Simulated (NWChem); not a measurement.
|  | SMILES | formula | geometry optimised at |
|---|---|---|---|
| A | O[Si](Cl)(Cl)Cl | SiHOCl3 | PBE0/def2-SVP |
| B | C/C=C\F | C3H5F | PBE-D3(BJ)/def2-SVP |
| C | CN1C=C[SiH2]1 | C3H7NSi | PBE0/def2-SVP |
| D | [SiH3]B(Cl)Cl | BSiH3Cl2 | PBE0/def2-SVP |

**Question.** Rank by dipole moment, lowest first, as NWChem gives it at M06/def2-SVP. Flexible species stand in one conformer each, which need not be the lowest.

**Answer.** D (0.26 D), C (0.97 D), B (1.41 D), A (1.75 D)
